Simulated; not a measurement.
Reactions of `OC(F)[SiH2]S`.

Gas-phase electronic energies from the program, PBE0-D4/def2-TZVP geometries. CCSD(T)/CBS is the MP2 limit (def2-TZVPP, def2-QZVPP) plus CCSD(T) − MP2 in def2-TZVPP, frozen cores. This one scheme is used for every species, atoms too. Functionals use def2-TZVPP. B3LYP here is the variant with VWN-RPA as its local correlation; programs differ in this. No spin–orbit coupling; open shells (•) take unrestricted orbitals. Spin–orbit coupling would lower the free atoms: a little for C, F, O, S, Si. Each species was taken in one conformer, which may not be the lowest.

```json
{"reaction": "`OC(F)[SiH2]S` + H₂ → `FC[SiH2]S` + H₂O", "PBE-D4 (eV)": "-0.54", "CCSD/CBS(def2) (eV)": "-0.79", "B3LYP-D4 (eV)": "-0.63", "CCSD(T)/CBS(def2) (eV)": "-0.73"}
{"reaction": "`OC(F)[SiH2]S` → `[CH]F` + `O[SiH2]S`", "PBE-D4 (eV)": "2.82", "CCSD/CBS(def2) (eV)": "2.35", "B3LYP-D4 (eV)": "2.49", "CCSD(T)/CBS(def2) (eV)": "2.41"}
{"reaction": "`OC(F)[SiH2]S` → `OC(F)S[SiH3]`", "PBE-D4 (eV)": "0.24", "CCSD/CBS(def2) (eV)": "0.24", "B3LYP-D4 (eV)": "0.25", "CCSD(T)/CBS(def2) (eV)": "0.23"}
{"reaction": "`OC(F)[SiH2]S` + BH₃ → `B[SiH2]C(O)F` + H₂S", "PBE-D4 (eV)": "0.80", "CCSD/CBS(def2) (eV)": "0.81", "B3LYP-D4 (eV)": "0.83", "CCSD(T)/CBS(def2) (eV)": "0.84"}
{"reaction": "`OC(F)[SiH2]S` + H₂ → `[SiH3]S` + `OCF`", "PBE-D4 (eV)": "-0.27", "CCSD/CBS(def2) (eV)": "-0.47", "B3LYP-D4 (eV)": "-0.37", "CCSD(T)/CBS(def2) (eV)": "-0.39"}
{"reaction": "`OC(F)[SiH2]S` → `O[SiH](F)CS`", "PBE-D4 (eV)": "-2.69", "CCSD/CBS(def2) (eV)": "-3.15", "B3LYP-D4 (eV)": "-2.94", "CCSD(T)/CBS(def2) (eV)": "-3.11"}
{"reaction": "`OC(F)[SiH2]S` → C• + F• + 5 H• + O• + S• + Si•", "PBE-D4 (eV)": "36.22", "CCSD/CBS(def2) (eV)": "34.91", "B3LYP-D4 (eV)": "35.31", "CCSD(T)/CBS(def2) (eV)": "35.52"}
```

Largest T1 diagnostic: 0.018, for `[CH]F`.

Wall times of runs on species here (2 to 11 atoms): PBE-D4/def2-TZVPP single point (13 runs), 0.1 to 3.9 s each; B3LYP-D4/def2-TZVPP single point (13 runs), 0.1 to 6.5 s each; CCSD(T)/def2-TZVPP single point (13 runs), 0.1 s to 3.1 min each; PBE0-D4/def2-TZVP vibrational analysis (11 runs), 0.15 s to 2.7 min each. They ran on 2 to 4 threads of various AMD EPYC and Arm Neoverse processors (where recorded). Some hosts were shared with other jobs. The program was a development build.
